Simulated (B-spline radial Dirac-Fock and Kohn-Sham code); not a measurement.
# Scattering functions of Ra²⁸⁺

System: Ra²⁸⁺ in the configuration [Kr] 4d10 4f14.

Level of theory: Dirac-Fock densities; a radial atomic solver. f₀ is the Fourier transform of the spherical electron density, S the Waller-Hartree incoherent function, and s = sin θ/λ. The electron scattering factor follows from the Mott-Bethe formula f_e = 0.023934 Å⁻¹·(Z − f₀)/s².

```csv
s (Å⁻¹),f₀,S,f_e (Å)
0,60.000,0.000,–
0.06,59.854,0.104,187.121
0.08,59.742,0.184,105.677
0.09,59.673,0.232,83.700
0.11,59.513,0.346,56.348
0.13,59.321,0.482,40.615
0.16,58.976,0.725,27.135
0.19,58.564,1.014,19.516
0.23,57.913,1.468,13.612
0.27,57.153,1.994,10.127
0.33,55.822,2.903,7.072
0.39,54.286,3.935,5.305
0.47,51.971,5.457,3.904
0.56,49.089,7.305,2.970
0.67,45.322,9.654,2.275
0.81,40.417,12.638,1.736
0.97,35.049,15.890,1.347
1.16,29.444,19.435,1.042
1.39,24.110,23.282,0.791
1.67,19.669,27.449,0.586
2,16.511,31.793,0.428
2.39,14.240,36.170,0.309
2.87,12.112,40.410,0.221
```

f₀ starts at the number of electrons, 60, and has fallen to half at s ≈ 1.14 Å⁻¹. The sum of ⟨r²⟩ over the electrons is 5.495 bohr². For an ion f_e diverges as s goes to zero, because of the net charge.

Values without a named source are computed, but for edge energies of neutral atoms, which are taken from tables.
